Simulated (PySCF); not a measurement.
Species: C3H8OSi.
Bonds: C1–C2 (double), C2–C3, C2–O4, O4–Si5. Hydrogens: H6, H7 on C1; H8, H9, H10 on C3; H11, H12, H13 on Si5.

Method: PBE0-D3(BJ)/def2-SVP geometry optimisation, gas phase in PySCF 2.14.0.

Q: List the bond lengths, angles and torsions at this level.

A: 
```csv
bond,length (bohr)
C1=C2,2.532
C2–C3,2.820
C2–O4,2.566
O4–Si5,3.175
C1–H6,2.060
C1–H7,2.066
"C3–H8, C3–H9, C3–H10",2.079
"Si5–H11, Si5–H12, Si5–H13",2.817
```

Bonds in one row agree within 0.02 bohr and their mean is given. A selection of angles:
```csv
angle,degrees
C2–C1–H6,120.2
C2–C1–H7,122.3
H6–C1–H7,117.4
C1–C2–C3,124.8
C1–C2–O4,123.9
C3–C2–O4,111.4
C2–C3–H8,109.9
C2–C3–H10,111.7
H8–C3–H9,106.9
H8–C3–H10,109.2
C2–O4–Si5,127.0
O4–Si5–H11,110.7
O4–Si5–H12,105.1
H11–Si5–H12,110.5
H12–Si5–H13,110.6
```

Dihedral angles: C1–C2–O4–Si5 -2° (synperiplanar).

The 5 heavy atoms lie in one plane (0.011 Å rms). The 2 C–C bonds span 1.340 Å (C1=C2, drawn double) to 1.492 Å (C2–C3, drawn single), a spread of 0.152 Å. O4 (silyl ether oxygen) is bent (angle 127.0°). Si5 (oxygen-bound silicon) is distorted tetrahedral (angles from 105.1° to 110.7°). Of the pairs four or more bonds apart, Si5···H7 is among the closest relative to their van der Waals radii: 2.78 Å, 84 % of the sum of Bondi's values.

Point group: Cs (every atom within 0.08 Å of its image). Whether it is a minimum is left open (no frequencies). One conformer, not necessarily the lowest.

Timing: the PBE0-D3(BJ)/def2-SVP geometry optimisation behind this (13 atoms in its input) took 40 s of wall time on one thread of Arm Neoverse V1, with a peak memory of 0.47 GiB. The host was shared with other jobs.
